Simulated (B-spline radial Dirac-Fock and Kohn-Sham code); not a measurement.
Sg: input and output of one calculation

ΔSCF core binding energies without Breit or QED terms, calculated with a radial atomic solver.

Input (task.json):

```json
{"items": [{"Z": 106, "q": 0, "cfg": [[1, 0, 2], [2, 0, 2], [2, 1, 6], [3, 0, 2], [3, 1, 6], [3, 2, 10], [4, 0, 2], [4, 1, 6], [4, 2, 10], [4, 3, 14], [5, 0, 2], [5, 1, 6], [5, 2, 10], [5, 3, 14], [6, 0, 2], [6, 1, 6], [6, 2, 4], [7, 0, 2]], "A": 269, "rrms": 5.9666, "do": "settings", "holes": ["K", "L3", "M5"],
  "settings": [{"rel": "dirac", "method": "hf", "nuc": "fermi", "radius_factor": 1.0, "rmax": 45.0, "h": 0.3, "order": 9, "points": 10, "c_factor": 1.0, "maxit": 60, "damp": 0.5, "ndamp": 3, "tol": 1e-08}]}]}
```

Command: `python xray2_run.py task.json out`

Ground-state iterations:

```
iter   energy (Ha)        error
   1   -40718.21021915  6.68e+00
   2   -40722.25341987  4.25e-01
   3   -40723.67644266  1.38e-01
   4   -40723.70534910  6.05e-02
   5   -40723.70826919  1.07e-02
   6   -40723.70854367  1.88e-03
   7   -40723.70856265  5.33e-04
   8   -40723.70856638  6.43e-05
   9   -40723.70856652  3.12e-05
  10   -40723.70856655  4.58e-06
  11   -40723.70856655  1.12e-06
  12   -40723.70856655  1.18e-07
```

The ground state converged in 12 iterations, with total energy -40723.70857 Ha, virial ratio 1.74211 and highest orbital energy -6.99 eV. ΔSCF binding energies: K (1s) 165970.6 eV, L3 (2p3/2) 24017.3 eV, M5 (3d5/2) 5310.1 eV.
